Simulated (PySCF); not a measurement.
C2H9PSSi2.
Cartesian coordinates in Å at the PBE0-D3(BJ)/def2-SVP level; atoms count from 1:
```
atom  x, y, z in Å
C1    -2.737    0.404    0.083
C2    -1.315    0.233   -0.335
S3    -0.676    0.979   -1.635
Si4   -0.176   -0.901    0.691
P5     1.551   -1.430   -0.641
Si6    2.574    0.599   -0.572
H7    -3.241    1.196   -0.489
H8    -3.275   -0.549   -0.071
H9    -2.805    0.619    1.164
H10   -0.933   -2.128    1.095
H11    0.182   -0.157    1.942
H12    2.316   -1.997    0.430
H13    2.638    1.178   -1.943
H14    1.908    1.563    0.357
H15    3.971    0.371   -0.085
```

Method used: PBE0-D3(BJ)/def2-SVP geometry optimisation, gas phase (PySCF 2.14.0).

Take the most abundant isotopes and a rigid rotor. The values belong to one conformer with, in the numbering `[CH3:1][C:2](=[S:3])[SiH2:4][PH:5][SiH3:6]`, C1–C2–Si4–P5 160°, C2–Si4–P5–Si6 73°.

(1) What are A, B and C (cm⁻¹)?

(2) Classify the top.

(3) Is it planar, by Δ = Ic − Ia − Ib?

(4) Give the other two planar moments, Paa and Pbb, and the rms extents of the mass along the axes.

(5) List the rotational levels J(Ka,Kc) to J = 2 (MHz).

(6) Predict some low-J microwave lines.

(7) Estimate the classical rotational partition function at 10 K, 50 K and 500 K.

## Answers

(1) Ia = 233.93, Ib = 494.82, Ic = 628.12 u·Å²; 505379 MHz·u·Å²/I gives 2160, 1021 and 804.6 MHz, that is A = 0.07206, B = 0.03407, C = 0.02684 cm⁻¹.

(2) An asymmetric top; Ray's κ = -0.680.

(3) Not planar: Δ = Ic − Ia − Ib = -100.64 u·Å². For a rigid frame Δ = −2 Σ m c², so Σ m c² = 50.32 u·Å² lies off the ab plane: 9.99 from hydrogen and 40.33 from heavier atoms. The atom farthest from that plane is 1.85 Å away.

(4) Paa = Σ m a² = (Ib + Ic − Ia)/2 = 444.51 and Pbb = Σ m b² = (Ia + Ic − Ib)/2 = 183.61 u·Å². With the mass M = 151.97 u, the rms extents √(P/M) along a, b and c are 1.71, 1.10, 0.58 Å.

(5) Above 0(0,0):
J = 1: 1(0,1) 1826, 1(1,1) 2965, 1(1,0) 3182
J = 2: 2(0,2) 5450, 2(1,2) 6400, 2(1,1) 7050, 2(2,1) 10467, 2(2,0) 10496

(6) The dipole components are |μa| = 1.68 D, |μb| = 1.45 D, |μc| = 1.12 D. Intensities carry the squares of the components, which stand as 1.00 : 0.75 : 0.45 (a : b : c). Some lines, for components of 0.1 D or more:

```json
{"type": "a", "branch": "Q", "J(Ka,Kc)": "2(1,1) ← 2(1,2)", "MHz": "650", "lower level (cm⁻¹)": "0.213"}
{"type": "b", "branch": "Q", "J(Ka,Kc)": "2(1,1) ← 2(0,2)", "MHz": "1601", "lower level (cm⁻¹)": "0.182"}
{"type": "b", "branch": "R", "J(Ka,Kc)": "2(0,2) ← 1(1,1)", "MHz": "2485", "lower level (cm⁻¹)": "0.099"}
{"type": "b", "branch": "Q", "J(Ka,Kc)": "3(2,1) ← 3(1,2)", "MHz": "3248", "lower level (cm⁻¹)": "0.428"}
{"type": "a", "branch": "R", "J(Ka,Kc)": "3(1,3) ← 2(1,2)", "MHz": "5136", "lower level (cm⁻¹)": "0.213"}
{"type": "a", "branch": "R", "J(Ka,Kc)": "3(2,2) ← 2(2,1)", "MHz": "5478", "lower level (cm⁻¹)": "0.349"}
{"type": "b", "branch": "Q", "J(Ka,Kc)": "3(3,0) ← 3(2,1)", "MHz": "6119", "lower level (cm⁻¹)": "0.536"}
{"type": "c", "branch": "R", "J(Ka,Kc)": "3(1,2) ← 2(0,2)", "MHz": "7385", "lower level (cm⁻¹)": "0.182"}
{"type": "b", "branch": "R", "J(Ka,Kc)": "3(2,2) ← 2(1,1)", "MHz": "8895", "lower level (cm⁻¹)": "0.235"}
{"type": "c", "branch": "R", "J(Ka,Kc)": "3(2,1) ← 2(1,1)", "MHz": "9032", "lower level (cm⁻¹)": "0.235"}
{"type": "b", "branch": "R", "J(Ka,Kc)": "3(2,1) ← 2(1,2)", "MHz": "9683", "lower level (cm⁻¹)": "0.213"}
{"type": "b", "branch": "R", "J(Ka,Kc)": "3(3,1) ← 2(2,0)", "MHz": "11703", "lower level (cm⁻¹)": "0.350"}
```

(7) Point group C1, symmetry number σ = 1; q = (√π/σ)·√((kT/h)³/(ABC)), k/h = 20836.6 MHz/K: 4000 at 10 K, 44700 at 50 K, 1410000 at 500 K.

PBE0-D3(BJ)/def2-SVP frequencies: not computed here. Constants of a rigid frame at the computed geometry: no zero-point averaging, no centrifugal distortion. A rigid rotor knows nothing of internal rotation, which can split or shift real lines.

Timing: the PBE0-D3(BJ)/def2-SVP geometry optimisation behind this (15 atoms in its input) needed 6.3 min on one thread of Arm Neoverse V1, with a peak memory of 0.59 GiB. The host was shared with other jobs, which can slow a run.
